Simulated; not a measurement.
Program: an electronic-structure code. Geometries: PBE0-D4/def2-TZVP. ΔE: electronic, gas phase. CCSD(T)/CBS is the MP2 limit (def2-TZVPP, def2-QZVPP) plus CCSD(T) − MP2 in def2-TZVPP, frozen cores. Functionals use def2-TZVPP. B3LYP here is the variant with VWN-RPA as its local correlation; programs differ in this. HSE06 is defined as in plane-wave codes. For Ti outer-core shells are correlated without core-valence functions, which leaves a few kJ/mol of doubt a bond. Scalar relativity is left out up to krypton. Each species was taken in one conformer, which may not be the lowest.

Reaction (redistribution): `[NH2][Ti]([OH])([Cl])[Cl]` + `[NH2][Zn][OH]` → `[OH][Ti]([OH])([Cl])[Cl]` + `[NH2][Zn][NH2]`

| level | ΔE (kJ/mol) | difference from CCSD(T)/CBS |
| --- | --- | --- |
| B3LYP-D4 | -25.4 | -4.5 |
| r2SCANh-D4 | -28.2 | -7.3 |
| PBE | -28.6 | -7.7 |
| r2SCAN0 | -28.2 | -7.3 |
| HSE06 | -27.8 | -6.9 |
| BHLYP | -26.9 | -6.0 |
| CAM-B3LYP | -29.1 | -8.2 |
| CCSD(T)/def2-TZVPP | -24.1 | -3.2 |
| MP2/def2-QZVPP | -21.7 | -0.8 |
| MP2/CBS(def2) | -20.8 | 0.1 |
| CCSD(T)/CBS | -20.9 | 0 |

Largest T1 diagnostic among the species: 0.024, so the coupled-cluster value is less sure than usual.

At CCSD(T), def2-SVP lies −6.7 kJ/mol from the extrapolated value and def2-TZVPP −3.2 kJ/mol. Leaving LDA and LC-ωPBE aside and taking each functional with its dispersion term where it has one, the values, not all of them listed here, spread over 3.3 kJ/mol, from r2SCAN-D4 to BLYP-D4. LDA lies −4.2 kJ/mol from PBE without D4.

Wall-clock times of runs on species here (6 to 8 atoms): LC-wPBE/def2-TZVPP single point (2 runs), 1.2 to 2.1 s each; r2SCAN-D4/def2-TZVPP single point (4 runs), 2.3 to 8 s each; MP2/def2-QZVPP single point (2 runs), 16 to 18 s each; CCSD(T)/def2-TZVPP single point (2 runs), 2.5 to 4.1 min each. They ran on 4 threads of Arm Neoverse V1 (where recorded). Some hosts were shared with other jobs. The program was a development build.
